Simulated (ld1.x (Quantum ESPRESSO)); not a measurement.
# Pu (Z = 94): excitation energies, all-electron against TM

| Quantity | Value |
| --- | --- |
| Element | plutonium (Pu) |
| Generator | ld1.x (Quantum ESPRESSO) 7.5 |
| Type | norm-conserving Troullier–Martins (Kleinman–Bylander form) |
| Functional | LDA (PZ) |
| Relativity | scalar-relativistic |
| Frozen core | [Xe] 4f14 5d10 6s2 |
| Valence charge | 14 |
| Reference configuration | 5f6 6p6 6d0 7s2 7p0 |
| Partial waves | 6p (bound): rc 2.55 bohr; 6d (bound, empty): rc 3.70 bohr; 5f (bound): rc 1.80 bohr; 7s (bound): rc 3.00 bohr |
| Local potential | the s channel |
| Core correction | a·sin(br)/r model core, default radius (core density twice the valence density) |

Energies are relative to the spin-unpolarised reference configuration 5f6 6p6 6d0 7s2 7p0; without spin polarisation the order of configurations can differ from experiment. Spin-polarised rows fill each open shell by Hund’s rule, majority spin first. The frozen-core shift is the all-electron ΔE with the core orbitals held at their reference shape minus the fully relaxed ΔE.

```
               valence configuration  charge  ΔE all-electron (eV)  error AE − PS (meV)  frozen-core shift (meV)
                 5f6 6p6 6d0 7s1 7p0      +1                 6.576                 -9.7                     +6.7
                 5f5 6p6 6d0 7s0 7p0      +3                40.461                 -230                      +49
             5f6 6p6 6d0.5 7s1.5 7p0       0                 1.286                 -1.4                     +0.8
                 5f6 6p6 6d0 7s0 7p2       0                 6.529                 -563                     +6.7
                 5f6 6p5 6d0 7s2 7p0      +1                27.077                 -129                      +56
                 5f4 6p6 6d0 7s0 7p0      +4                76.359                -1138                     +389
5f6 6p6 6d0 7s2 7p0 (spin-polarised)       0                -4.050                 +612                      +31
```

Problem. What are ΔE and the potential's error for 5f6 6p6 6d0 7s0 7p0?

Solution. ΔE = 18.559 eV all-electron; the error (AE − PS) is -45 meV.

Problem. What are ΔE and the potential's error for 5f6 6p6 6d0 7s1 7p0 (spin-polarised)?

Solution. ΔE = 2.058 eV all-electron; the error (AE − PS) is +581 meV.

Levels in the configuration 5f6 6p6 6d0 7s0 7p0:

```json
{"level": "5f", "all-electron (eV)": "-15.449", "pseudo (eV)": "-15.322"}
{"level": "6p", "all-electron (eV)": "-35.977", "pseudo (eV)": "-35.926"}
```

Time and hardware: the calculation behind this took 5 s of wall time on one thread (processor not recorded).
